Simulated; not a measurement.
Cu2(guanMe)2 (C₁₀H₂₄Cu₂N₆). The state is a singlet with charge 0. Geometry r2SCAN-D4/def2-SVP.

```xyz
42

Cu   -0.9287   -0.6716   -0.3346
N    -0.4449   -1.8835    1.0131
C    -0.6258   -3.3114    0.8225
C     0.3102   -1.4399    2.0292
N     0.4797   -2.2390    3.1586
C     1.7713   -2.4105    3.7803
C    -0.6284   -2.9385    3.7651
N     0.9032   -0.2381    1.9735
C     1.2400    0.4552    3.2039
Cu    0.9332    0.6675    0.3310
N     0.8476    1.4923   -1.3518
C     2.0597    1.9171   -2.0288
C    -0.3080    1.4382   -2.0307
N    -0.4805    2.2400   -3.1577
C    -0.0804    3.6274   -3.1691
C    -1.0676    1.7261   -4.3724
N    -1.2994    0.6236   -1.6399
C    -2.6707    0.9362   -2.0001
H    -1.6047   -3.6789    1.1869
H     0.1586   -3.9043    1.3264
H    -0.5829   -3.5450   -0.2541
H     1.8326   -1.9502    4.7860
H     2.5468   -1.9617    3.1462
H     2.0000   -3.4877    3.8904
H    -0.6780   -2.7057    4.8461
H    -1.5682   -2.6090    3.3028
H    -0.5551   -4.0391    3.6619
H     1.0186    1.5293    3.0910
H     2.3131    0.3797    3.4664
H     0.6608    0.0818    4.0676
H     2.3394    2.9649   -1.8047
H     1.9814    1.8231   -3.1270
H     2.9030    1.2887   -1.6979
H    -0.9247    4.2631   -3.4980
H     0.7735    3.8268   -3.8464
H     0.2028    3.9364   -2.1544
H    -1.1850    0.6377   -4.2917
H    -2.0580    2.1689   -4.5960
H    -0.4046    1.9361   -5.2333
H    -3.0458    0.3332   -2.8496
H    -3.3317    0.7202   -1.1447
H    -2.8022    2.0005   -2.2660
```

HSE06 is defined as in plane-wave codes, on full-range PBE exchange. Single mean-field runs in def2-TZVP are fitted with def2-universal-jkfit.

Question: Estimate the orbital energies around the gap (eV) with HF/STO-3G, r2SCAN-D4/def2-TZVP, PBE0-D4/def2-TZVP, HSE06-D4/def2-TZVP, ωB97X-V/def2-TZVP.

Answer: 
| orbital | HF/STO-3G | r2SCAN-D4/def2-TZVP | PBE0-D4/def2-TZVP | HSE06-D4/def2-TZVP | ωB97X-V/def2-TZVP |
| --- | --- | --- | --- | --- | --- |
| HOMO−5 | -8.18 | -4.79 | -6.41 | -5.99 | -8.94 |
| HOMO−4 | -8.02 | -4.76 | -6.15 | -5.75 | -8.51 |
| HOMO−3 | -7.63 | -4.74 | -6.11 | -5.71 | -8.46 |
| HOMO−2 | -7.47 | -4.49 | -5.58 | -5.18 | -7.83 |
| HOMO−1 | -2.60 | -4.01 | -5.22 | -4.82 | -7.47 |
| HOMO | -1.85 | -3.70 | -4.87 | -4.46 | -7.18 |
| LUMO | 5.57 | -0.02 | 0.46 | 0.10 | 2.02 |
| LUMO+1 | 6.22 | 0.13 | 0.68 | 0.33 | 2.34 |
| LUMO+2 | 6.65 | 0.15 | 0.77 | 0.39 | 2.85 |
| LUMO+3 | 7.83 | 0.77 | 1.05 | 0.68 | 2.86 |
| LUMO+4 | 8.21 | 0.89 | 1.31 | 0.94 | 3.14 |
| LUMO+5 | 13.33 | 0.93 | 1.35 | 0.98 | 3.41 |

Time and hardware: 5 timed runs behind this (inputs of 42 atoms) took 3.4 to 9 s of wall time each (median 5.5 s), on one NVIDIA H100 GPU, with 2 threads of AMD EPYC 7R13. For example: r2SCAN-D4/def2-TZVP single point, 5.5 s; PBE0-D4/def2-TZVP single point, 6.5 s; wB97X-V/def2-TZVP single point, 9 s. Launch command: `dft run in.yaml --threads 2 --pin off --events-out ev --progress --plain --max-ram 31744MiB --backend cuda --devices 0, --max-vram 18GiB`. This isn't a like-for-like benchmark. The hosts and some GPUs were shared with other jobs. The program was a development build.
